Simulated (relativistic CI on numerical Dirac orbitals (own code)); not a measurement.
Computed by Dirac-Coulomb-Breit CI, KLI orbitals optimised for each configuration, a model potential for QED, unscaled Slater integrals (own radial code, finite nucleus).

The strongest absorption lines from the ground level of an ion, among the configurations computed and to levels below about 26100 eV (vacuum wavelength in nm, gf): 0.05378 (0.23), 0.06748 (0.22), 0.06859 (1), 0.07172 (0.3), 0.07398 (0.031), 0.30056 (0.39).

Task: Which ion is it?
A. Bk XCII
B. Rf XCIX
C. Bi LXXVIII
D. Th LXXXV

Result: D. Th LXXXV has 6 electrons and the ground level 2s²2p² ³P0; the strongest line goes to 2s²2p3d ³D°1. The pattern of lines fixes the number of electrons, and along that sequence the line energies rise steadily with the charge (about as its square where n changes within one kind of shell, about linearly where n is kept but much faster in heavy ions where fine structure, which grows about as Z⁴, sets the gap, and irregularly where shells cross), which fixes Z. Configurations outside the model, such as inner-shell arrays, can give stronger lines. At this charge energies of transitions that change n are usually good to better than 1 %, and those within a shell (Δn = 0) to a few per cent.

LS names give the leading component of a level, which can be under half, so a name can repeat, a term be missing and a line seem to break the LS rules.

Timing: the run behind this needed 0.88 s on one thread (processor not recorded).
